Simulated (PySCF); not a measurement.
This PySCF input asks for the NMR shieldings of `FC(F)(F)[C@H](Br)C#C[SiH3]`, C₄H₄BrF₃Si; the geometry comes from GFN2-xTB.

```python
import basis_set_exchange as bse
import numpy as np
from pyscf import gto, dft
from pyscf.prop import nmr

atoms = """
F    -1.975546    1.538841   -0.351481
C    -2.220137    0.229671   -0.296933
F    -3.524282    0.077916   -0.045278
F    -2.010430   -0.258933   -1.530553
C    -1.348885   -0.499400    0.721646
Br   -1.779594    0.227359    2.507845
C     0.047647   -0.328981    0.408692
C     1.208686   -0.137406    0.153833
Si    3.004390    0.132429   -0.236233
H    -1.640716   -1.553788    0.741003
H     3.675235    0.357962    1.043043
H     3.076502    1.296826   -1.115732
H     3.482742   -1.082010   -0.896173
"""
names = dict.fromkeys(["F", "C", "Br", "Si", "H"], "pcSseg-1")
basis = {el: gto.basis.parse(bse.get_basis(n, elements=[el], fmt="nwchem")) for el, n in names.items()}
mol = gto.M(atom=atoms, basis=basis, charge=0, verbose=0)
mf = dft.RKS(mol, xc="PBE0")
mf.grids.level = 2
mf.grids.alignment = dft.numint.BLKSIZE   # the property module wants whole blocks of grid points
mf.conv_tol = 1e-9
mf.kernel()

calc = nmr.RKS(mf)   # GIAO
C = mf.mo_coeff
Co = C[:, mf.mo_occ > 0]
resp = mf.gen_response(singlet=True, hermi=2)
def vind(x):   # induced exchange potential for any number of trial vectors
    d = np.einsum("pi,xij,qj->xpq", C, 2 * x.reshape(-1, C.shape[1], Co.shape[1]), Co, optimize=True)
    return np.einsum("xpq,pi,qj->xij", resp(d - d.transpose(0, 2, 1)), C, Co, optimize=True).ravel()
mo1, _ = nmr.rhf.solve_mo1(calc, with_cphf=vind)
sigma = calc.kernel(mo1)
for i, s in enumerate(sigma):   # ppm
    w = np.linalg.eigvalsh((s + s.T) / 2)
    print("%2d %-2s iso %8.1f  s11 %8.1f  s22 %8.1f  s33 %8.1f" % (i, mol.atom_pure_symbol(i), w.mean(), *w))
```

Problem. What does it print?

Solution. 
```
 0 F  iso    259.1  s11    185.0  s22    256.3  s33    336.0
 1 C  iso     54.2  s11     51.8  s22     53.6  s33     57.3
 2 F  iso    251.2  s11    176.0  s22    239.9  s33    337.8
 3 F  iso    250.9  s11    168.6  s22    248.5  s33    335.7
 4 C  iso    137.4  s11    116.1  s22    141.4  s33    154.5
 5 Br iso   1918.7  s11   1173.4  s22   1549.5  s33   3033.3
 6 C  iso     81.2  s11    -23.6  s22     -8.7  s33    275.8
 7 C  iso     88.2  s11     10.4  s22     16.4  s33    237.9
 8 Si iso    445.8  s11    440.9  s22    442.0  s33    454.3
 9 H  iso     26.9  s11     22.5  s22     25.6  s33     32.5
10 H  iso     27.4  s11     23.7  s22     26.1  s33     32.4
11 H  iso     27.4  s11     23.6  s22     26.2  s33     32.4
12 H  iso     27.4  s11     23.7  s22     25.9  s33     32.7
```

These numbers come from an equivalent density-fitted implementation of the same equations, which agrees with the script to about 0.01 ppm for H and up to a few tenths of a ppm for heavy atoms, so last digits may differ.

Relativistic effects, spin–orbit coupling among them, are left out; they matter for Br and for the light atoms bonded to it.

Size and cost of the density-fitted run: 204 basis functions, 72 s wall time on 1 thread of an Arm Neoverse N1, shared host; peak memory 0.86 GiB.
